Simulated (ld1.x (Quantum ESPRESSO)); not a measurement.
**Pseudopotential generation for titanium (Ti): RRKJ, LDA (PZ), fully relativistic.**

titanium, norm-conserving RRKJ (Kleinman–Bylander form), made with ld1.x (Quantum ESPRESSO) 7.5 (LDA (PZ), fully relativistic). Core [Ne] 3s2, reference 3p6 3d2 4s1.5 4p0.5. Waves: 4s (bound): rc 2.50 bohr; 3p (bound): rc 1.80 bohr; 3d (bound): rc 2.35 bohr. Local part: all-electron potential smoothed inside 1.55 bohr (lloc = -1). Core correction: a·sin(br)/r model core inside 1.75 bohr. rho0 = 0.001.

Open shells are filled in proportion to 2j + 1 (rel_dist='average').

Occupied shells without a wave of their own: 4p. They enter only through the test configuration that unscreens the potential, and ld1.x also counts them in the model core charge.

All-electron outer shells of the reference configuration (LDA (PZ), scalar-relativistic, ld1.x):

```csv
shell,level (eV),outermost node (bohr),outermost maximum (bohr)
2p,-444.65,–,0.22
3s,-62.95,0.40,0.87
3p,-39.47,0.37,0.90
3d,-5.10,–,0.97
4s,-5.01,1.24,2.85
4p,-1.87,1.39,3.75
```

Question: Does the generator finish with these settings?

Answer: No. ld1.x (Quantum ESPRESSO) 7.5 stopped with "compute_chi: n is too large": the Bessel-function wave could not be built (negative determinant in compute_phi), and the routine for χ then failed on it.

Timing: the run behind this lasted 0.15 s of wall time on one thread (processor not recorded).
